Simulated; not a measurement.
Reaction (formal loss of a carbene): `CC(F)C(F)(F)CF` → `CC(F)C(F)F` + `[CH]F`

Calculated with an electronic-structure code (gas phase, PBE0-D4/def2-TZVP geometries, no zero-point term in ΔE). CBS: MP2 limit from def2 TZ/QZ plus the TZ coupled-cluster correction, frozen cores. This one scheme is used for every species. DFT in def2-TZVPP. HSE06 is defined as in plane-wave codes. One conformer a species, not always the lowest.

(1) Is it downhill or uphill in electronic energy at CCSD(T)/CBS, and by how much? (Estimate.)

(2) What do these levels give: PBE-D4, BHLYP-D4, CAM-B3LYP-D4, ωB97X-V, PBE-QIDH, PBE0, HSE06, CAM-B3LYP, HF/def2-SVP, MP2/def2-SVP, CCSD/def2-SVP, HF/def2-TZVPP? (An estimate is asked.)

Largest T1 diagnostic among the species: 0.018.

## Answers

(1) Computed: Uphill: ΔE = +383.7 kJ/mol.

(2) The calculation gave: PBE-D4 394.8, BHLYP-D4 387.1, CAM-B3LYP-D4 391.3, ωB97X-V 390.9, PBE-QIDH 407.5, PBE0 398.0, HSE06 397.9, CAM-B3LYP 384.4, HF/def2-SVP 356.9, MP2/def2-SVP 414.8, CCSD/def2-SVP 388.1, HF/def2-TZVPP 336.5 kJ/mol.

The D4 term adds +12.5 kJ/mol with B3LYP and +6.9 kJ/mol with PBE0; it sums over pairs of atoms, weighted by their polarisabilities, and B3LYP, whose exchange is more repulsive, gets the larger term. From r2SCAN to r2SCAN0 (25 % exact exchange), in def2-TZVPP and without D4, ΔE moves by +4.4 kJ/mol.

B3LYP here is the variant with VWN-RPA as its local correlation; programs differ in this.

Wall times of runs on species here (3 to 14 atoms): PBE-D4/def2-TZVPP single point (3 runs), 0.75 to 14 s each on 2 to 4 threads, plus one NVIDIA H100 GPU for one of the runs; PBE0-D4/def2-TZVP vibrational analysis (2 runs), 5.5 s to 3.2 min each on 2 to 4 threads. They ran on AMD EPYC 7R13 or Arm Neoverse V1 (where recorded). Some hosts and some GPUs were shared, so the times are rough. The program was a development build.
